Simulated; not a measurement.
A set of 12 reactions (group exchange), with CCSD(T)/CBS values in kJ/mol:

```json
{"reaction": "`CN(C)BN` + SiH₄ → `CN(C)B[SiH3]` + NH₃", "ΔE": "96.1"}
{"reaction": "`CB[Si](F)(F)F` + `F[SiH2]F` → `CB[SiH](F)F` + `F[SiH](F)F`", "ΔE": "5.2"}
{"reaction": "`O=C(CC(=O)C(F)(F)F)c1ccccc1` + `C=O` → `O=CCC(=O)C(F)(F)F` + `O=Cc1ccccc1`", "ΔE": "-4.9"}
{"reaction": "`O/C=N/[SiH3]` + `C[O][AlH][Br]` → `[SiH3][O][AlH][Br]` + `C/N=C/O`", "ΔE": "-94.2"}
{"reaction": "`CC[SiH]([SiH3])Cl` + `[ZnH2]` → `C[CH2][ZnH]` + `[SiH3][SiH2]Cl`", "ΔE": "28.9"}
{"reaction": "`BrB1C[SiH2]1` + CH₄ → `CB1C[SiH2]1` + HBr", "ΔE": "81.2"}
{"reaction": "`C#[C][GeH2][C]#C` + SiH₄ → `C#[C][GeH2][SiH3]` + `C#C`", "ΔE": "-1.8"}
{"reaction": "`C[B](C)[AlH2]` + `[SiH3][SiH2][SiH3]` → `[AlH2][SiH]([SiH3])[SiH3]` + `CBC`", "ΔE": "-62.4"}
{"reaction": "`N[SiH2][SiH2][SiH3]` + `N[SiH](F)F` → `N[SiH2][Si](N)(F)F` + `[SiH3][SiH3]`", "ΔE": "17.9"}
{"reaction": "`C[Te][SiH](N)F` + `O[SiH3]` → `C[Te][SiH2]O` + `N[SiH2]F`", "ΔE": "-6.7"}
{"reaction": "`F[Si](F)([SiH3])Cl` + SiH₄ → `F[Si]([SiH3])([SiH3])Cl` + H–F", "ΔE": "153.1"}
{"reaction": "`C=[N][AlH][SiH3]` + `CCOC=O` → `C=[N][AlH][CH2]C` + `O=CO[SiH3]`", "ΔE": "-124.3"}
```

Gas-phase electronic energies from the program, PBE0-D4/def2-TZVP geometries. CCSD(T)/CBS is the MP2 limit (def2-TZVPP, def2-QZVPP) plus CCSD(T) − MP2 in def2-TZVPP, frozen cores. This one scheme is used for every species. Double bonds are as drawn, so ΔE can hold a change between cis and trans. DFT in def2-TZVPP. B3LYP here is the variant with VWN-RPA as its local correlation; programs differ in this. def2 core potentials past Kr. For Br, Ge, Te outer-core shells are correlated without core-valence functions, which leaves a few kJ/mol of doubt a bond. Scalar relativity is left out up to krypton. Each species was taken in one conformer, which may not be the lowest.

Task: Give the mean, mean absolute and largest difference (level minus CCSD(T)/CBS, kJ/mol) for: r2SCAN-D4, PBE0-D4, ωB97X-V, ωB97M-V, PBE, r2SCAN, PBE0, B3LYP, SCS-MP2/def2-TZVPP, CCSD/def2-TZVPP, HF/def2-QZVPP, MP2/def2-QZVPP, HF/CBS(def2), MP2/CBS(def2). (Best estimate.)

Result: The calculation gave: 
```json
{"level": "r2SCAN-D4", "mean": "1.1", "mean absolute": "3.6", "largest": "10.0"}
{"level": "PBE0-D4", "mean": "-0.4", "mean absolute": "5.8", "largest": "18.3"}
{"level": "ωB97X-V", "mean": "1.9", "mean absolute": "3.8", "largest": "8.0"}
{"level": "ωB97M-V", "mean": "1.7", "mean absolute": "4.1", "largest": "9.1"}
{"level": "PBE", "mean": "-1.3", "mean absolute": "7.9", "largest": "25.9"}
{"level": "r2SCAN", "mean": "0.9", "mean absolute": "3.7", "largest": "9.9"}
{"level": "PBE0", "mean": "-0.6", "mean absolute": "5.2", "largest": "18.4"}
{"level": "B3LYP", "mean": "0.9", "mean absolute": "5.7", "largest": "-12.9"}
{"level": "SCS-MP2/def2-TZVPP", "mean": "2.6", "mean absolute": "4.5", "largest": "15.3"}
{"level": "CCSD/def2-TZVPP", "mean": "1.8", "mean absolute": "2.5", "largest": "8.3"}
{"level": "HF/def2-QZVPP", "mean": "4.9", "mean absolute": "9.5", "largest": "36.3"}
{"level": "MP2/def2-QZVPP", "mean": "0.7", "mean absolute": "4.2", "largest": "-14.1"}
{"level": "HF/CBS(def2)", "mean": "4.9", "mean absolute": "9.6", "largest": "36.6"}
{"level": "MP2/CBS(def2)", "mean": "0.1", "mean absolute": "3.8", "largest": "-15.1"}
```

The largest T1 diagnostic in the set is 0.016, for `[ZnH2]` (customary mark 0.02).

CCSD(T)/CBS is a level of theory with its own doubt, and the functionals carry their triple-zeta basis error, so these figures describe this set and don't rank the functionals.

Wall-clock times of runs on species here (2 to 22 atoms): PBE0-D4/def2-TZVPP single point (46 runs), 0.15 to 17 s each on 2 to 11 threads, plus one NVIDIA H100 GPU for 5 of the runs; wB97X-V/def2-TZVPP single point (46 runs), 0.4 to 14 s each on 2 to 11 threads, plus one NVIDIA H100 GPU for 5 of the runs; CCSD(T)/def2-QZVPP single point (9 runs), 0.75 to 12 s each on 2 to 4 threads, plus one NVIDIA H100 GPU for one of the runs; wB97M-V/def2-TZVPP single point (46 runs), 0.55 to 21 s each on 2 to 11 threads, plus one NVIDIA H100 GPU for 5 of the runs; PBE0-D4/def2-TZVP relaxation (46 runs), 0.76 s to 3.9 min each on 2 to 11 threads, plus one NVIDIA H100 GPU for 6 of the runs; PBE0-D4/def2-TZVP vibrational analysis (34 runs), 1.2 s to 3.7 min each on 2 to 4 threads, plus one NVIDIA H100 GPU for one of the runs. They ran on various AMD EPYC, Arm Neoverse and Intel Xeon processors (where recorded). Some hosts and some GPUs were shared, so the times are rough. The program was a development build.
